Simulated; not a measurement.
Input (RI-MP2/cc-pVQZ): A basis named .json is the Basis Set Exchange file of that set.

Input:
```yaml
crystal:
  periodic: [false, false, false]
  atoms:
    - {symbol: C, position_ang: [-1.80766745, -0.12541184, 0.05783242]}
    - {symbol: C, position_ang: [-0.64325662, -1.09471643, 0.03534137]}
    - {symbol: C, position_ang: [0.66971766, -0.81910144, -0.00925837]}
    - {symbol: C, position_ang: [1.11178125, 0.50812232, -0.04162774]}
    - {symbol: N, position_ang: [1.62036726, 1.56467281, -0.07225544]}
    - {symbol: H, position_ang: [-1.45419284, 0.90727546, 0.03235136]}
    - {symbol: H, position_ang: [-2.48054554, -0.27739282, -0.79844251]}
    - {symbol: H, position_ang: [-2.42606234, -0.25270018, 0.95808535]}
    - {symbol: H, position_ang: [-0.96521916, -2.14324777, 0.06006774]}
basis:
  gaussian:
    orbitals: cc-pVQZ
    fitting: {mean_field: def2-universal-jkfit, correlation: cc-pVQZ-RIFIT.json}
total_charge: -1
magnetization: {spin_polarized: false}
correlation: {method: mp2, electrons: outside_noble_gas}
```

Output:

```
WARN dft: RAYON_NUM_THREADS=4 ignored (pool sized by the plan → 4); use --threads N
Functional definition: HF
integrals: 0.56 GiB planned
449 factors; integrals over basis functions are off by at most 4.0e0 eV
mean field: 1.28 GiB planned
mean field evaluation 1: about -5664.0914 eV, gradient 3.2e1 eV
mean field evaluation 2: about -5666.3567 eV, gradient 2.0e1 eV
mean field evaluation 4: about -5667.2502 eV, gradient 1.8e0 eV
mean field evaluation 8: about -5667.2638 eV, gradient 2.6e-6 eV
mean field -5667.26379619 eV, -208.2681031007 hartree, gradient 2.6e-6 eV, S^2 0.000000; 0 other end points of the search recorded, 0 dependent functions left out; unrestricted orbitals would lower it
5 core orbitals not correlated
880 factors; their error is unknown
reference -5667.26379619 eV, -208.2681031007 hartree; 13, 13 occupied and 377, 377 virtual orbitals, 880 factors
second order -24.40389589 eV of doubles, -0.00000000 eV of singles
Total energy: -5691.66769208 eV, -209.1649297331 hartree
```
